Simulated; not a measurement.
System: SiH₄S, charge 0, singlet. SiH4S (sulfanylsilane, SMILES [SiH3]S).
wB97X-D3(BJ)/def2-SVP geometry:
```
Si
H 1 1.4871
H 1 1.4901 2 109.88
H 1 1.4901 2 109.87 3 -119.46
S 1 2.1430 2 105.30 4 -120.29
H 5 1.3477 1 95.04 2 -179.76
```
Charge 0, spin multiplicity 1.

Hartree-Fock and CCSD correlation energies in hartree. UHF or UKS for unpaired electrons; spin-orbit terms are left out. Cores are frozen in correlated methods. No relativity.

| basis | X | E(HF) | E(corr, CCSD) |
|---|---|---|---|
| cc-pV(T+d)Z | 3 | -688.85086 | -0.35264 |
| cc-pV(Q+d)Z | 4 | -688.85823 | -0.37422 |
| cc-pV(5+d)Z | 5 | -688.85958 | withheld |

Fit E(corr) = E∞ + A/X³ to X = 3 and 4, predict X = 5, and compare with the run.

A = (-0.35264 - (-0.37422))/(1/27 - 1/64) = 1.0078; E∞ = -0.37422 - A/64 = -0.38997; at X = 5, E∞ + A/125 = -0.38190. The run gave -0.38106, 0.84 mEh above the prediction. The same form on X = 4 and 5 gives E∞ = -0.38824, 1.73 mEh above the first estimate.
